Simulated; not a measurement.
The numbers below are computed, except where a source is named.
The bismuth ion Bi+, configuration [Hg] 6p2. Level of theory: Dirac Kohn-Sham, PBE, spin-unpolarised, spherical densities, finite nucleus; open shells fill j = l - 1/2 first; Fermi nuclear charge, rms radius 5.5211 fm (a radial shooting solver on a logarithmic mesh with Libxc functionals).

Radial electron density D(r) = 4 pi r^2 rho(r):

r (bohr)   D(r) (e/bohr)
0.0006036          6.418
0.0008181          10.09
0.001118           15.82
0.001515           24.06
0.002069           36.08
0.002804           51.81
0.003801           71.24
0.005192           93.02
0.007037           111.7
0.009614           122.0
0.01303            119.8
0.0178             110.5
0.02412            110.6
0.03269            131.2
0.04466            154.9
0.06053            146.8
0.0827             124.5
0.1121             138.3
0.1519             142.5
0.2075             95.73
0.2812             89.90
0.3842             95.93
0.5207             54.73
0.7057             30.03
0.9641             22.93
1.307              12.76
1.785              5.668
2.419              2.499
3.305             0.8022
4.479             0.1522
6.07             0.01326
8.293          0.0003410

D(r) has 4 maxima, at r = 0.0106, 0.0488, 0.135, 0.346 bohr, and minima at 0.0209, 0.0868, 0.245 bohr, inside which lie 2.04, 11.06, 30.08 electrons.

Timing: the run behind this took 0.17 s (wall time) on one thread (processor not recorded).
